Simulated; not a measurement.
Cu(AsMe3)H (C3H10AsCu), relaxed as a singlet with RKS PBE-D4/def2-SVP, starting from the GFN2-xTB geometry. Force threshold 0.02 eV/Å.

The relaxation made no stability test and no search for a lower SCF solution.

Start:

Cartesian coordinates in Å:
```
Cu 2.7473 0.0514 0.3409
As 0.4142 0.0144 0.0465
C -0.2802 -0.4597 -1.7219
C -0.6060 -1.2308 1.1612
C -0.5830 1.6670 0.3763
H -1.3713 -0.4460 -1.7242
H 0.0670 -1.4565 -1.9995
H 0.0889 0.2488 -2.4654
H -0.2640 -2.2513 0.9804
H -0.4445 -0.9993 2.2154
H -1.6722 -1.1651 0.9388
H -0.4121 2.0031 1.4004
H -0.2357 2.4489 -0.3014
H -1.6519 1.5092 0.2237
H 4.2036 0.0659 0.5288
```

```json
{"step": "1", "energy (eV)": "-108719.8732", "largest force component (eV/Å)": "0.914", "SCF passes": "21"}
{"step": "2", "energy (eV)": "-108719.9292", "largest force component (eV/Å)": "0.478", "SCF passes": "21"}
{"step": "3", "energy (eV)": "-108719.9387", "largest force component (eV/Å)": "0.041", "SCF passes": "22"}
{"step": "4", "energy (eV)": "-108719.9388", "largest force component (eV/Å)": "0.009", "SCF passes": "15"}
```

Force components are those of the run's own axes.

End:

```xyz
15

Cu    2.697    0.054    0.330
As    0.409    0.011    0.048
C    -0.278   -0.464   -1.731
C    -0.610   -1.239    1.170
C    -0.581    1.676    0.379
H    -1.386   -0.456   -1.739
H     0.089   -1.472   -2.003
H     0.105    0.262   -2.473
H    -0.253   -2.270    0.981
H    -0.433   -0.996    2.235
H    -1.694   -1.174    0.948
H    -0.403    2.002    1.422
H    -0.205    2.463   -0.303
H    -1.666    1.528    0.215
H     4.210    0.075    0.521
```

By distances, no bond broke or formed. The bond that changes most is Cu1–H15, from 1.47 to 1.52 Å (atoms count from 1).

No frequencies were taken in this run, so the end may be a saddle point.

Hardware: 4 threads of Intel Xeon on a shared host. Wall time 6.5 s.
